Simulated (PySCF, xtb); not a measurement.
CH₈FNSi₂, SMILES N[SiH2]C[SiH2]F. Other conformers were not sampled.

Harmonic wavenumbers (cm⁻¹) from GFN2-xTB (xtb 6.7.1) at its own minimum, in rising order: 44, 55, 110, 192, 201, 222, 461, 476, 518, 575, 594, 680, 708, 719, 735, 774, 786, 804, 835, 850, 899, 1009, 1133, 1450, 1524, 2162, 2260, 2310, 2332, 2970, 2984, 3474, 3510.

Task: What does PBE-D3(BJ)/def2-SVP (PySCF) give at its own minimum? (The exact figures need the calculation; the answer reports its results.)

Result: 34, 51, 108, 173, 233, 273, 440, 457, 524, 633, 681, 717, 746, 778, 806, 832, 835, 884, 919, 925, 947, 978, 1026, 1331, 1499, 2104, 2153, 2173, 2182, 2987, 3057, 3473, 3565. Paired by order, the mean absolute difference is 54 cm⁻¹ and the zero-point energies are 54.8 and 55.1 kcal/mol.
